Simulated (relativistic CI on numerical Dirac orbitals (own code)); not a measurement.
## Rf XLVI: sensitivity of the levels to the model

Base calculation: Dirac-Coulomb-Breit CI, KLI orbitals optimised for each configuration, QED by a radiative potential, unscaled Slater integrals.

CI space (outside the closed core [Ar] 3d10): 4s2.4p6.4d10.4f13, 4s2.4p6.4d9.4f14, 4s2.4p6.4d10.4f12.5s, 4s2.4p6.4d10.4f11.5s2, 4s2.4p6.4d10.4f12.5p, 4s2.4p5.4d10.4f14, 4s2.4p6.4d10.4f11.5s.5p, 4s2.4p6.4d10.4f12.5d, 4s2.4p6.4d9.4f13.5s, 4s2.4p6.4d10.4f11.5p2, 4s2.4p6.4d9.4f12.5s2, 4s.4p6.4d10.4f14, 4s2.4p6.4d8.4f14.5s, 4s2.4p6.4d10.4f12.5f, 4s2.4p6.4d9.4f13.5p, 4s2.4p6.4d10.4f12.6s. Levels of other configurations are missing.

The lowest level and the first level of each name with at least 55 % of one term (blank where a level has no safe partner in the second run):

| Level | Base (eV) | Shift (eV) |
| --- | --- | --- |
| 4s2.4p6.4d10.4f13 2F°_7/2 | 0.000 | 0.000 |
| 4s2.4p6.4d10.4f13 2F°_5/2 | 24.697 | -0.082 |
| 4s2.4p6.4d10.4f12.5s 4H_13/2 | 329.809 | -1.913 |
| 4s2.4p6.4d10.4f12.5s 2H_11/2 | 331.763 | -1.910 |
| 4s2.4p6.4d10.4f12.5s 4F_9/2 | 332.062 | -1.911 |
| 4s2.4p6.4d10.4f12.5s 4H_9/2 | 354.515 | -1.994 |
| 4s2.4p6.4d10.4f12.5s 4H_11/2 | 354.520 | -1.993 |
| 4s2.4p6.4d10.4f12.5s 4F_7/2 | 356.500 | -1.994 |
| 4s2.4p6.4d10.4f12.5s 4F_5/2 | 357.813 | -1.993 |
| 4s2.4p6.4d10.4f12.5s 4P_5/2 | 363.844 | -1.993 |
| 4s2.4p6.4d10.4f12.5s 2I_13/2 | 365.584 | -1.992 |
| 4s2.4p6.4d10.4f12.5s 2I_11/2 | 365.722 | -1.991 |
| 4s2.4p6.4d10.4f12.5s 4P_3/2 | 368.046 | -1.993 |
| 4s2.4p6.4d10.4f12.5s 2P_1/2 | 369.420 | -1.990 |
| 4s2.4p6.4d10.4f12.5s 4H_7/2 | 379.908 | -2.076 |
| 4s2.4p6.4d10.4f12.5s 2S_1/2 | 401.998 | -2.071 |
| 4s2.4p6.4d10.4f12.5p 4G°_11/2 | 425.785 | -0.502 |
| 4s2.4p6.4d9.4f14 2D_5/2 | 457.250 | +0.114 |
| 4s2.4p6.4d10.4f12.5p 2K°_13/2 | 461.495 | -0.580 |
| 4s2.4p6.4d10.4f12.5p 2H°_11/2 | 462.098 | -0.582 |
| 4s2.4p6.4d9.4f14 2D_3/2 | 544.246 | -0.055 |
| 4s2.4p6.4d10.4f12.5p 4I°_15/2 | 601.681 | -0.496 |

At this charge energies of transitions that change n are usually good to better than 1 %, and those within a shell (Δn = 0) to a few per cent.

(1) One thing was changed in a second run, which moved the levels as shown. Which?
A. valence Slater integrals scaled by 0.9
B. QED terms removed
C. configuration mixing switched off
D. Breit term removed

Answers

(1) B. QED terms removed. QED shifts follow the density of s (and p1/2) electrons at the nucleus, so configurations move by their count of such electrons; where none moves, the smaller shifts of p3/2 electrons and of j = l + 1/2 against j = l − 1/2 set the pattern.

LS names give the leading component of a level, which can be under half, so a name can repeat, a term be missing and a line seem to break the LS rules.

Of two timed runs behind this, the shorter needed 3 s of wall time and the longer 3.6 s, on one thread (processor not recorded).
